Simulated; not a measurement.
Reactions of CH₃BOSe, SMILES `BC(O)=[Se]`.

Computed with an electronic-structure code on PBE0-D4/def2-TZVP structures; ΔE is electronic, products minus reactants. CCSD(T)/CBS adds triple-zeta CCSD(T) − MP2 to the extrapolated MP2 energy (def2 sets, frozen cores). This one scheme is used for every species. DFT in def2-TZVPP. Elements past krypton have def2 core potentials. For Se, Te outer-core shells are correlated without core-valence functions, which leaves a few kJ/mol of doubt a bond. Scalar relativity is left out up to krypton. One conformer a species, not always the lowest. Close contacts that the SMILES don't draw, and that count in the energies: Se···B 2.31 Å in `BC(O)=[Se]`.

```
                                                     reaction  revPBE-D4 (eV)  CCSD/CBS(def2) (eV)  CCSD(T)/def2-SVP (eV)  HF/CBS(def2) (eV)  CCSD(T)/CBS(def2) (eV)
                    `BC(O)=[Se]` + CH₃NH₂ → `BNC` + `OC=[Se]`           -0.94                -1.17                  -1.29              -1.37                   -1.13
              `BC(O)=[Se]` + `OCBCl` → `BCBCl` + `OC(O)=[Se]`           -0.72                -0.95                  -1.00              -1.33                   -0.88
  `BC(O)=[Se]` + `CCNC(C)(C)C` → `BN(CC)C(C)(C)C` + `OC=[Se]`           -0.89                -1.10                  -1.20              -1.14                   -1.09
                      `BC(O)=[Se]` + NH₃ → `NC(O)=[Se]` + BH₃            0.29                 0.04                  -0.02              -0.53                    0.15
              `BC(O)=[Se]` + `CC(C)N` → `BNC(C)C` + `OC=[Se]`           -0.93                -1.15                  -1.28              -1.35                   -1.11
`BC(O)=[Se]` + `OC([SiH3])Cl` → `BC([SiH3])Cl` + `OC(O)=[Se]`           -0.54                -0.77                  -0.74              -1.11                   -0.70
    `BC(O)=[Se]` + `CN[SiH2]Cl` → `BN(C)[SiH2]Cl` + `OC=[Se]`           -0.73                -0.97                  -1.07              -1.13                   -0.94
   `BC(O)=[Se]` + `N[SiH2][TeH]` → `B[Te][SiH2]N` + `OC=[Se]`           -0.11                -0.28                  -0.26              -0.37                   -0.27
`BC(O)=[Se]` + `C=C1O[SiH2]1` → `B/C=C1\O[SiH2]1` + `OC=[Se]`            0.19                 0.05                   0.03              -0.20                    0.09
```

Largest T1 diagnostic: 0.019, for `BC(O)=[Se]`.

Wall times of runs on species here (4 to 24 atoms): revPBE-D4/def2-TZVPP single point (22 runs), 0.5 to 4.8 s each on 2 to 4 threads, plus one NVIDIA H100 GPU for 2 of the runs; PBE0-D4/def2-TZVPP single point (22 runs), 0.45 to 7.5 s each on 2 to 4 threads, plus one NVIDIA H100 GPU for 2 of the runs; PBE0-D4/def2-TZVP relaxation (22 runs), 2 to 77 s each on 2 to 4 threads, plus one NVIDIA H100 GPU for 2 of the runs; PBE0-D4/def2-TZVP vibrational analysis (20 runs), 3.5 s to 4.4 min each on 2 to 4 threads. They ran on various AMD EPYC, Arm Neoverse and Intel Xeon processors (where recorded). Some hosts and some GPUs were shared, so the times are rough. The program was a development build.
